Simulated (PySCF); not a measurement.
## How methods differ on the ionisation energy of Sg⁹⁶⁺

Sg⁹⁶⁺ [Ne] → Sg⁹⁷⁺ [He] 2s2 2p5 [2p1/2^2 2p3/2^3, M_J = 3/2], as a difference of total energies. Computed with PySCF 2.14 in an even-tempered Gaussian basis (16 s from 110 bohr⁻², ratio 2.4; 14 p from 140 bohr⁻², ratio 2.4; 5 d from 470 bohr⁻², ratio 2.6; 4 f from 700 bohr⁻², ratio 2.6), with the two-component X2C-1e Hamiltonian. Correlated levels: nothing frozen; the 26 highest virtual spinors dropped. "Screened" scales the spin-orbit matrix elements by Boettger's factors to mimic the two-electron term; Breit and QED terms are absent.

| method | ionisation energy (eV) |
| --- | --- |
| GHF (spin-free) | 36453.4 |
| GMP2 (spin-free) | 36455.4 |
| GHF (screened spin-orbit) | 34537.4 |
| GMP2 (screened spin-orbit) | 34539.3 |

For this ion Breit and QED terms and the two-electron picture change, all absent here, outweigh the correlation shift from GHF to GMP2.

The spin-free rows lack the spin-orbit shift.

For comparison: 34500 ± 400 eV (theoretical estimate listed by NIST; NIST Atomic Spectra Database, ionization energies).
